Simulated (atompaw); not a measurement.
**Logarithmic derivatives: oxygen, PAW (atompaw)**

| Property | Result |
| --- | --- |
| Element | O (Z = 8) |
| Generator | atompaw 4.2.0.5 |
| Type | PAW |
| Functional | PBE |
| Relativity | scalar-relativistic |
| Frozen core | [He] |
| Valence charge | 6 |
| Reference configuration | 2s2 2p3.5 (charge +0.5) |
| Partial waves | 2s (bound): rc 1.00 bohr; 2s channel at -0.55 Ry: rc 1.00 bohr; 2p (bound): rc 2.15 bohr; 2p channel at -0.65 Ry: rc 2.15 bohr |
| Local potential | troulliermartins scheme with l = 2 at 0 Ry, radius 1.85 bohr |
| Core correction | smooth core density matched at 1.30 bohr |
| Augmentation charge | sinc compensation charge, radius 1.70 bohr; PAW radius 2.15 bohr; waves and projectors: custom rrkj gramschmidtortho |

The phase is arctan(r·u′/u) with u = r·R(r), unwrapped; energies in Ry, scanned from -4 to 5 Ry. A pole is an energy at which the radial function vanishes at the test radius. The pseudo phase is shifted by a multiple of π to meet the all-electron one at the reference energy, and phase errors are pseudo minus all-electron; the curves can meet again beyond the range given. Levels narrower than the energy grid can be missing from the lists of poles.

Q: For each channel, where are the poles, and over which energies does the pseudopotential scatter like the atom?

A:

| channel | radius (bohr) | reference energy (Ry) | poles, all-electron | poles, pseudo | unbroken range about the reference energy with phases within 0.05 rad | phase error 1 Ry above the reference energy (rad) |
| --- | --- | --- | --- | --- | --- | --- |
| s | 2.16 | -2.31 | -2.03 | -2.03 | the whole range | +0.000 |
| p | 2.16 | -1.20 | -0.85 | -0.85, 4.51 | below 1.3 | -0.000 |

Phases in the p channel:

```csv
E (Ry),all-electron,pseudo
-4.00,1.316,1.315
-3.76,1.306,1.304
-3.52,1.293,1.292
-3.28,1.278,1.277
-3.04,1.261,1.259
-2.80,1.238,1.237
-2.56,1.209,1.208
-2.32,1.169,1.168
-2.08,1.107,1.106
-1.84,0.994,0.993
-1.60,0.718,0.717
-1.36,-0.270,-0.270
-1.12,-1.268,-1.268
-0.88,-1.552,-1.552
-0.64,-1.674,-1.674
-0.40,-1.749,-1.749
-0.16,-1.807,-1.807
0.08,-1.860,-1.861
0.32,-1.914,-1.916
0.56,-1.975,-1.980
0.80,-2.049,-2.060
1.04,-2.144,-2.168
1.28,-2.276,-2.326
1.52,-2.469,-2.573
1.76,-2.754,-2.958
2.00,-3.142,-3.444
2.24,-3.554,-3.859
2.48,-3.881,-4.132
2.72,-4.103,-4.303
2.96,-4.253,-4.416
3.20,-4.356,-4.496
3.44,-4.432,-4.555
3.68,-4.489,-4.602
3.92,-4.534,-4.640
4.16,-4.570,-4.672
4.40,-4.601,-4.700
4.64,-4.627,-4.725
4.88,-4.649,-4.748
```

Timing: the atompaw run behind this took 0.55 s of wall time on one thread (processor not recorded).
